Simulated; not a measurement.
Neutral darmstadtium, configuration [Rn] 5f14 6d9 7s1 (a chosen configuration; the ground configuration is not known). Calculated with a radial shooting solver on a logarithmic mesh with Libxc functionals: scalar-relativistic Kohn-Sham, exchange-only PBE, spin-unpolarised, spherical densities, finite nucleus; Fermi nuclear charge, rms radius 6.05 fm (estimated from 0.836 A^(1/3) + 0.57 fm).

Normalised radial functions P(r) = r R(r), r in bohr:

```
   r/bohr * 6s, o 5f, + 6d (the largest magnitude, 1.24, reaches the edge; | marks zero, & curves that meet)
 0.001371                             &  *
 0.001873                             &   *
 0.002559                             &   *
 0.003524                             &   *
 0.004814                             &   *
 0.006577                             &  *
 0.008985                             &*
  0.01227                            *&
   0.0169                         *   o+
  0.02309                       *     o+
  0.03155                        *    |o+
   0.0431                            *|o +
  0.05888                             |  o+*
  0.08044                             |   + o *
   0.1108                             |+ *       o
   0.1513                     *    +  |              o
   0.2068                   *   +     |             o
   0.2825                           + |   *o
   0.3859                 o           |    +          *
   0.5272    o                        |  *    +
    0.726  o     *                    |+
   0.9918   *      o       +          |
    1.355            + *     o        |
    1.851             +          * o  |
    2.529                  +         &|
    3.455                       +     &
    4.758                          +  &
      6.5                            +&
     8.88                             &
```

6s: eigenvalue -117.10 eV, 5 radial nodes at r = 0.0106, 0.0463, 0.121, 0.262, 0.546 bohr, <r> = 0.975 bohr, 90 % of the charge inside 1.37 bohr. 5f: eigenvalue -54.661 eV, 1 radial node at r = 0.310 bohr, <r> = 0.752 bohr, 90 % of the charge inside 1.14 bohr. 6d: eigenvalue -4.819 eV, 3 radial nodes at r = 0.121, 0.310, 0.737 bohr, <r> = 1.97 bohr, 90 % of the charge inside 3.08 bohr.

Timing: the calculation behind this took 0.21 s of wall time on one thread (processor not recorded).
